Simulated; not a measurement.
Reactions of CH6AlClOSi, SMILES `[SiH3]O[CH2][AlH][Cl]`.

Computed with an electronic-structure code on PBE0-D4/def2-TZVP structures; ΔE is electronic, products minus reactants. CBS: MP2 limit from def2 TZ/QZ plus the TZ coupled-cluster correction, frozen cores. This one scheme is used for every species. One conformer a species, not always the lowest.

(1) Order these by ΔE at CCSD(T)/CBS, lowest first. (An estimate is asked.)
A. `[SiH3]O[CH2][AlH][Cl]` + `CSCO` → `CSC(O)[SiH3]` + `O[CH2][AlH][Cl]`
B. `[SiH3]O[CH2][AlH][Cl]` + `BCOCO` → `BC[O][AlH][Cl]` + `OCCO[SiH3]`
C. `[SiH3]O[CH2][AlH][Cl]` + `S[SiH2]Cl` → `[SiH3]S[SiH2]Cl` + `O[CH2][AlH][Cl]`
D. `[SiH3]O[CH2][AlH][Cl]` + `C[SiH](N)N` → `C[SiH](N)[AlH][Cl]` + `NCO[SiH3]`
E. `[SiH3]O[CH2][AlH][Cl]` + H₂O → `OCO[SiH3]` + `[AlH2][Cl]`
F. `[SiH3]O[CH2][AlH][Cl]` + `CC(C)N` → `CC(C)[NH][AlH][Cl]` + `CO[SiH3]`

Largest T1 diagnostic: 0.012, for `BC[O][AlH][Cl]`.

Results:

(1) B (-1.76 eV), F (-1.13 eV), C (+0.34 eV), E (+0.52 eV), D (+1.08 eV), A (+1.29 eV).

Wall-clock times of runs on species here: PBE0-D4/def2-TZVP vibrational analysis (10 runs), 0.8 s to 2.6 min each. They ran on 2 to 4 threads of various AMD EPYC, Arm Neoverse and Intel Xeon processors (where recorded). Some shared hosts; development build.
